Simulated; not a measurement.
A nudged elastic band was laid between two geometries of C$_{2}$H$_{7}$FSi (11 atoms, charge 0, multiplicity 1).

All numbers below come from an electronic-structure code, RKS PBE0/6-31G*.

```yaml
movable_images: 5
climbing_image: yes
spring: 5.0 eV/Å²
optimiser: quadratic models (default)
start_path: through a guess of the saddle point
force_threshold: 0.05 eV/Å
iteration_limit: 60
end_points: relaxed
```

First end point:

```xyz
11
Properties=species:S:1:pos:R:3
Si 0.120 0.004 0.006
F 0.237 -0.106 1.618
H 1.511 0.108 -0.524
C -0.850 1.542 -0.423
H -1.877 1.487 -0.045
H -0.383 2.438 0.001
H -0.899 1.674 -1.510
C -0.703 -1.544 -0.642
H -1.709 -1.664 -0.224
H -0.797 -1.500 -1.734
H -0.125 -2.440 -0.392
```

Last end point:

```xyz
11
Properties=species:S:1:pos:R:3
Si 0.265 0.026 -0.974
F 1.186 0.073 1.103
H 1.993 0.089 0.609
C -0.969 1.439 -0.612
H -1.762 1.407 -1.375
H -1.461 1.330 0.362
H -0.506 2.430 -0.665
C -0.868 -1.467 -0.609
H -1.503 -1.336 0.276
H -1.541 -1.586 -1.472
H -0.311 -2.405 -0.513
```

Problem. Which bonds break or form, and what moves?

Solution. Bonds broken: Si1–F2, Si1–H3. Bonds formed: F2–H3. C2H7FSi becomes C2H6Si + FH.

Problem. What energy profile does the band end with?

Solution. It converged. The highest image is number 4 of 0 to 6, 90.3 kcal/mol above the first end and 3.1 kcal/mol above the last; the last end lies 87.2 kcal/mol above the first. Neighbouring images differ by up to 1.8 eV, so the band resolves the path poorly. A vibrational analysis at the climbing image gives one clearly imaginary mode, 854i cm⁻¹: a first-order saddle point. The orbitals stay closed-shell, which can raise the energy where a bond breaks towards radicals; this wasn't checked here.

```json
{"image": "0", "path coordinate (Å)": "0.00", "energy (kcal/mol)": "0.0", "Si1–F2 (Å)": "1.62", "Si1–H3 (Å)": "1.49", "F2–H3 (Å)": "2.50"}
{"image": "1", "path coordinate (Å)": "0.52", "energy (kcal/mol)": "0.9", "Si1–F2 (Å)": "1.62", "Si1–H3 (Å)": "1.49", "F2–H3 (Å)": "2.46"}
{"image": "2", "path coordinate (Å)": "1.03", "energy (kcal/mol)": "11.2", "Si1–F2 (Å)": "1.63", "Si1–H3 (Å)": "1.49", "F2–H3 (Å)": "2.16"}
{"image": "3", "path coordinate (Å)": "1.55", "energy (kcal/mol)": "53.3", "Si1–F2 (Å)": "1.73", "Si1–H3 (Å)": "1.51", "F2–H3 (Å)": "1.63"}
{"image": "4", "path coordinate (Å)": "2.06", "energy (kcal/mol)": "90.3", "Si1–F2 (Å)": "2.01", "Si1–H3 (Å)": "1.72", "F2–H3 (Å)": "1.11"}
{"image": "5", "path coordinate (Å)": "3.66", "energy (kcal/mol)": "87.8", "Si1–F2 (Å)": "2.31", "Si1–H3 (Å)": "2.33", "F2–H3 (Å)": "0.95"}
{"image": "6", "path coordinate (Å)": "5.26", "energy (kcal/mol)": "87.2", "Si1–F2 (Å)": "2.27", "Si1–H3 (Å)": "2.34", "F2–H3 (Å)": "0.95"}
```

Problem. What is the geometry of the highest image?

Solution. 
```xyz
11
Properties=species:S:1:pos:R:3
Si 0.328 0.038 -0.513
F 0.714 -0.152 1.456
H 1.532 -0.055 0.713
C -0.860 1.508 -0.508
H -1.715 1.331 0.157
H -0.366 2.437 -0.208
H -1.260 1.658 -1.520
C -0.783 -1.464 -0.806
H -1.633 -1.471 -0.112
H -1.194 -1.424 -1.824
H -0.238 -2.407 -0.705
```

The run took 8 min on 1 thread of AMD EPYC 7R43 64-Core Processor (Zen 3) (shared host), peak memory 0.17 GiB.
